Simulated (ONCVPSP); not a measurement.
**Before and after: ONCV potential for radium**

| Property | Result |
| --- | --- |
| Element | radium (Ra) |
| Generator | ONCVPSP 4.0.1 |
| Type | optimised norm-conserving Vanderbilt (ONCV) |
| Functional | LDA (Perdew-Wang 92) |
| Relativity | fully relativistic |
| Frozen core | [Xe] 4f14 5d10 |
| Valence charge | 10 |
| Reference configuration | 6s2 6p6 6d1 7s1 |
| Partial waves | 6s+7s: rc 2.95 bohr, ncon 4, nbas 7, qcut 3.1 1/bohr, 2 projectors; 6p: rc 3.15 bohr, ncon 4, nbas 8, qcut 4.3 1/bohr, 3 projectors, debl 3.4 Ha; 6d: rc 3.95 bohr, ncon 5, nbas 8, qcut 2.6 1/bohr, 2 projectors, debl 1.6 Ha |
| Local potential | polynomial inside 2.95 bohr (lpopt 5, dvloc0 0 Ha) |
| Core correction | none |

Open shells are filled in proportion to 2j + 1.

Change: all radii scaled by about 1.06 (s 3.12, p 3.34, d 4.18 bohr); local potential polynomial inside 3.12 bohr (lpopt 5, dvloc0 0 Ha).

Cutoffs: the cutoffs (Ha) at which the residual kinetic energy of the hardest occupied pseudo-wave falls to 1 and 0.1 mHa per electron; they do not see the model core or the augmentation charge, which bear on the density cutoff. Errors are all-electron minus pseudo energies relative to the spin-unpolarised reference configuration.

What does the change do?

The potential gets neither clearly harder nor softer (4.5 Ha and 8.9 Ha → 4.7 Ha and 5.9 Ha); the p channel sets the loose cutoff, while the largest relative change is in s, which becomes softer; the errors of the 3 common tests hardly move; neither file shows a bound ghost.

| quantity | base | changed |
| --- | --- | --- |
| cutoff, loose | 4.5 Ha | 4.7 Ha |
| cutoff, tight | 8.9 Ha | 5.9 Ha |
| loose cutoff by channel | s 3.4 Ha, p 4.5 Ha, d 3.0 Ha | s 2.6 Ha, p 4.7 Ha, d 2.9 Ha |
| bound ghosts | none | none |
| GHOST(+) flags under 300 eV | p3/2 at 234.0 eV | none |
| tests with a reliable result | 3 of 4 | 3 of 4 |
| error for 6s2 6p6 6d0 7s2, meV [ΔE -2.01 eV] | -3.2 | -3.0 |
| error for 6s2 6p6 6d0 7s1, meV [ΔE 3.63 eV] | -0.6 | +0.7 |
| error for 6s2 6p6 6d1 7s0, meV [ΔE 5.31 eV] | -1.5 | -1.6 |

Base: The cutoffs count occupied waves only; projector 3 of the p channel, the hardest unoccupied one, needs 32 Ha at the loose tolerance. Changed file: The cutoffs count occupied waves only; projector 3 of the p channel, the hardest unoccupied one, needs 28 Ha at the loose tolerance.

Two timed runs behind this took 11 s of wall time each, on one thread (processor not recorded).
